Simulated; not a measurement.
A nudged elastic band was laid between two geometries of CH6BSb (9 atoms, charge 0, multiplicity 1).

These are results of RKS PBE-D4/def2-SVP, not measurements.

```yaml
movable_images: 5
climbing_image: yes
spring: 5.0 eV/Å²
optimiser: quadratic models (default)
start_path: IDPP
force_threshold: 0.03 eV/Å
iteration_limit: 60
end_points: relaxed
```

Initial state:

```xyz
9
Properties=species:S:1:pos:R:3
C -0.494 1.118 -0.583
B 0.167 -0.295 -0.579
Sb 1.408 -1.097 1.114
H -1.595 0.924 -0.594
H -0.304 1.665 -1.533
H -0.283 1.780 0.279
H 0.090 -0.999 -1.573
H 0.629 -2.640 1.119
H 0.381 -0.456 2.351
```

Final state:

```xyz
9
Properties=species:S:1:pos:R:3
C -0.684 1.053 -0.512
B -0.294 -0.453 -0.398
Sb 0.472 -1.420 1.479
H -1.661 1.198 -1.023
H 0.064 1.491 -1.218
H -0.651 1.655 0.417
H -0.474 -1.196 -1.349
H 1.758 -2.248 0.676
H 1.470 -0.080 1.929
```

Problem. What changes between the two ends?

Solution. No bond is made or broken. The height of Sb3 over the plane of its neighbours goes from -1.00 to 1.00 Å. The two ends are copies of one structure, up to a mirror image or an exchange of like atoms.

Problem. Give the energies along the band, and the barrier.

Solution. The forces met the threshold. The highest image is number 3 of 0 to 6, 0.66 eV above the ends, which have the same energy within 2 meV. A vibrational analysis at the climbing image gives one clearly imaginary mode, 452i cm⁻¹: a first-order saddle point.

| image | path coordinate (Å) | energy (eV) | height of Sb3 over the plane of its neighbours (Å) |
| --- | --- | --- | --- |
| 0 | 0.00 | 0.00 | -1.00 |
| 1 | 0.59 | 0.00 | -0.99 |
| 2 | 1.17 | 0.22 | -0.64 |
| 3 | 1.76 | 0.66 | 0.00 |
| 4 | 2.35 | 0.21 | 0.64 |
| 5 | 2.94 | 0.00 | 0.99 |
| 6 | 3.54 | 0.00 | 1.00 |

Problem. What is the geometry of the highest image?

Solution. 
```xyz
9
Properties=species:S:1:pos:R:3
C -0.562 1.190 -0.666
B -0.098 -0.308 -0.621
Sb 0.703 -1.207 1.108
H -1.632 1.234 -0.968
H -0.004 1.723 -1.468
H -0.448 1.767 0.272
H -0.146 -1.095 -1.546
H 1.231 -2.807 1.262
H 0.956 -0.497 2.626
```

Problem. What are the harmonic wavenumbers there?

Solution. 452i, 152, 172, 342, 365, 538, 666, 748, 779, 814, 983, 1061, 1263, 1376, 1381, 1984, 2018, 2574, 2954, 3023, 3071 cm⁻¹.

Time of the run: 77 s on 1 thread of Arm Neoverse V2, with other jobs on the host, peak memory 0.11 GiB.
